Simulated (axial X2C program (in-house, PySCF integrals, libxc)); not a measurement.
**Potential curves of FlH⁻, two-component**

Calculated with an in-house all-electron X2C program for linear molecules (integrals from PySCF). Two-component (2c) means X2C with spin–orbit coupling and atomic mean-field two-electron Coulomb and Gaunt terms. Basis: Fl dyall-av2z [13s15p12d7f], H dyall-av2z [6s2p] (cores contracted in-house); Gaussian nuclei, density fitting, unrestricted open shells. Masses: Fl 289 u (mass number), H 1.008 u.

State: Ω = 0 (closed shell). Energies in cm⁻¹ from the lowest point of each curve. Fits are polynomials in 1 − R0/R over 0.85 to 1.23 times the lowest point R0.

| R (Å) | BP86 | BLYP | PBE0 |
| --- | --- | --- | --- |
| 1.8214 | 2810 | 3245 | 2735 |
| 1.9015 | 1698 | 2055 | 1660 |
| 2.0158 | 716 | 967 | 710 |
| 2.1085 | 281 | 451 | 286 |
| 2.1780 | 102 | 215 | 109 |
| 2.2475 | 16 | 75 | 21 |
| 2.3170 | 0 | 9 | 0 |
| 2.3981 | 47 | 0 | 38 |
| 2.4792 | 145 | 46 | 125 |
| 2.5835 | 320 | 160 | 284 |
| 2.7109 | 580 | 352 | 524 |
| 2.8963 | 993 | 681 | 911 |

The state is one determinant whose occupation by symmetry is held fixed; it was picked as the lowest of a PBE0 search that is not exhaustive. The 2c closed shell (π1/2)² is the Ω = 0⁺ component of the spin-free π² triplet, mixed with the ¹Σ⁺ state; no single spin-free determinant represents it. The highest occupied level of some functionals is positive through self-interaction error; at Hartree–Fock it is bound.

(1) What are Re and ωe at the BP86 level?

(2) What are Re and ωe at the BLYP level?

(3) What are Re and ωe at the PBE0 level?

Answers

(1) At BP86, 2c: Re = 2.300 Å, ωe ≈ 624 cm⁻¹; Be follows as 3.17 cm⁻¹.

(2) At BLYP, 2c: Re = 2.368 Å, ωe ≈ 559 cm⁻¹; Be follows as 2.99 cm⁻¹.

(3) At PBE0, 2c: Re = 2.308 Å, ωe ≈ 600 cm⁻¹; Be follows as 3.15 cm⁻¹.

Cost: 3 timed runs behind this (inputs of 2 atoms) took 3.7 to 7.4 s of wall time each, on one thread of Arm Neoverse N1. The hosts were shared with other jobs.
